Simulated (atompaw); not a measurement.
**iron: PAW (atompaw) pseudisation with LDA (PW92), scalar-relativistic reference atom.**

- Element: iron (Fe)
- Generator: atompaw 4.2.0.5
- Type: PAW
- Functional: LDA (PW92)
- Relativity: scalar-relativistic
- Frozen core: [Ar]
- Valence charge: 8
- Reference configuration: 3d6 4s2 4p0
- Partial waves: 4s (bound): rc 3.00 bohr; 4s channel at 4.25 Ry: rc 2.00 bohr; 4p (bound, empty): rc 3.00 bohr; 4p channel at 0.35 Ry: rc 3.00 bohr; 3d (bound): rc 1.85 bohr; 3d channel at -0.1 Ry: rc 1.85 bohr; 4f channel at -0.15 Ry: rc 3.00 bohr; 4f channel at 2.35 Ry: rc 2.92 bohr
- Local potential: vpsmatchnc scheme with l = 4 at 0.5 Ry, radius 2.70 bohr
- Core correction: smooth core density matched at 2.10 bohr
- Augmentation charge: sinc compensation charge, radius 2.45 bohr; PAW radius 3.00 bohr; waves and projectors: custom polynom gramschmidtortho

All-electron outer shells of the reference configuration (LDA (PW92), scalar-relativistic, ld1.x):

```tsv
shell	level (eV)	outermost node (bohr)	outermost maximum (bohr)
3s	-93.51	0.33	0.70
3p	-59.93	0.30	0.72
3d	-7.75	–	0.71
4s	-5.48	1.01	2.38
4p	-1.43	1.10	3.29
```

Results:

- Cutoffs needed: 30 Ry and 50 Ry (the cutoffs (Ry, on a coarse ladder) from which the occupation-weighted sum of valence levels, in a spherical-Bessel basis at the reference potential, stays within 10 and 1 mRy of its value at 400 Ry)
- Ghost test: no extra level below or beside the all-electron valence levels (s, p, d, f tested) (spherical-Bessel basis up to 400 Ry, 20 bohr box)
- Lowest eigenvalue of the overlap operator: 0.44 (p channel)
- Overlap eigenvalues printed by atompaw (projector basis): 0.154, 0.364, 0.443, 0.832, 3.17, 7.37, 23.2, 3.08e+03
- Share of each valence orbital outside the PAW sphere: 4s 42 %, 4p 73 %, 3d 2 %

Generation and tests took about 5.3 s on one core of a shared server CPU.
